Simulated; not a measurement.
Isoelectronic series with 8 electrons, all held in the configuration [He] 2s2 2p4, which need not be the ground one along the series. Calculated with a radial shooting solver on a logarithmic mesh with Libxc functionals: Dirac Kohn-Sham, BLYP, spin-unpolarised, spherical densities, finite nucleus; open shells are shared between the two j in proportion to 2j + 1; Fermi nuclear charge, rms radius of each element as measured or else 0.836 A^(1/3) + 0.57 fm. Total energies (hartree) and orbital eigenvalues (eV) (* marks an orbital that is empty in some or all of the ions):

ion    E (hartree)     3p3/2*     3p1/2*     3s1/2*      2p3/2      2p1/2      2s1/2
Tm61+   -8469.1160  -6029.703  -6316.583  -6433.451  -13849.84  -14899.61  -15225.00
Yb62+   -8740.4382  -6227.632  -6534.272  -6653.595  -14295.64  -15416.14  -15748.43
Lu63+   -9017.0163  -6428.929  -6756.431  -6878.240  -14748.77  -15943.86  -16283.16
Hf64+   -9298.9630  -6633.606  -6983.123  -7107.466  -15209.25  -16482.96  -16829.45
Ta65+   -9586.2928  -6841.675  -7214.412  -7341.309  -15677.10  -17033.65  -17387.41
W66+    -9879.0914  -7053.148  -7450.366  -7579.842  -16152.34  -17596.13  -17957.26
Re67+  -10177.4574  -7268.036  -7691.056  -7823.141  -16634.98  -18170.63  -18539.24
Os68+  -10481.4323  -7486.353  -7936.553  -8071.259  -17125.06  -18757.37  -19133.51
Ir69+  -10791.1875  -7708.110  -8186.935  -8324.311  -17622.58  -19356.60  -19740.44
Pt70+  -11106.7340  -7933.320  -8442.280  -8582.337  -18127.57  -19968.54  -20360.15
Au71+  -11428.2155  -8161.997  -8702.671  -8845.443  -18640.05  -20593.48  -20992.97
Hg72+  -11755.6939  -8394.154  -8968.193  -9113.695  -19160.03  -21231.67  -21639.12
Tl73+  -12089.3175  -8629.804  -9238.937  -9387.204  -19687.55  -21883.41  -22298.94
Pb74+  -12429.1509  -8868.961  -9514.996  -9666.040  -20222.61  -22548.97  -22972.65
Bi75+  -12775.3357  -9111.638  -9796.467  -9950.315  -20765.25  -23228.69  -23660.62
Po76+  -13127.9379  -9357.850  -10083.45  -10240.10  -21315.49  -23922.87  -24363.06
At77+  -13487.2582  -9607.610  -10376.06  -10535.60  -21873.34  -24631.87  -25080.64
Rn78+  -13852.8835  -9860.938  -10674.39  -10836.63  -22438.84  -25355.99  -25812.70
Fr79+  -14225.6863  -10117.84  -10978.58  -11143.70  -23012.00  -26095.69  -26560.98
Ra80+  -14605.4142  -10378.34  -11288.74  -11456.71  -23592.84  -26851.31  -27325.13
Ac81+  -14992.5153  -10642.44  -11605.01  -11775.97  -24181.39  -27623.31  -28106.12

Cost: 21 timed runs behind this took 0.05 s of wall time each, on one thread (processor not recorded).
